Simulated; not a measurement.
Compare A (`C=C1O[SiH]1N`) with its isomer B (`C1=NCO[SiH2]1`).

Computed with an electronic-structure code on PBE0-D4/def2-TZVP structures; ΔE is electronic, products minus reactants. CCSD(T)/CBS is the MP2 limit (def2-TZVPP, def2-QZVPP) plus CCSD(T) − MP2 in def2-TZVPP, frozen cores. DFT in def2-TZVPP. B3LYP here is the variant with VWN-RPA as its local correlation; programs differ in this. Each species was taken in one conformer, which may not be the lowest.

Question: Which isomer does CCSD(T)/CBS put lower? Give the gap. (An estimate is asked.)

Answer: Computed: B, by 4.1 kcal/mol.

Question: Give E(B) − E(A) in kcal/mol with PBE-D4, B3LYP-D4, PBE0-D4, MP2/def2-TZVPP, B2PLYP, CCSD(T)/def2-TZVPP, ωB97M-V. (An estimate is asked.)

Answer: Computed: PBE-D4 -2.6, B3LYP-D4 -3.7, PBE0-D4 -4.6, MP2/def2-TZVPP -3.5, B2PLYP -3.4, CCSD(T)/def2-TZVPP -5.9, ωB97M-V -3.6. None reverses the order clearly.

Largest T1 diagnostic: 0.014.

From PBE to PBE0 (25 % exact exchange), in def2-TZVPP and without D4, E(B) − E(A) moves by −2.1 kcal/mol. The D4 term adds −0.8 kcal/mol with B3LYP and −0.4 kcal/mol with PBE0; it sums over pairs of atoms, weighted by their polarisabilities, and B3LYP, whose exchange is more repulsive, gets the larger term.

Wall times of runs on species here (10 atoms): PBE-D4/def2-TZVPP single point (2 runs), 1.7 to 1.8 s each; B97M-V/def2-TZVPP single point, 6 s; MP2/def2-QZVPP single point (2 runs), 14 to 16 s each; PBE0-D4/def2-TZVP vibrational analysis, 91 s. They ran on 4 threads of Arm Neoverse V2. The hosts were shared with other jobs. The program was a development build.
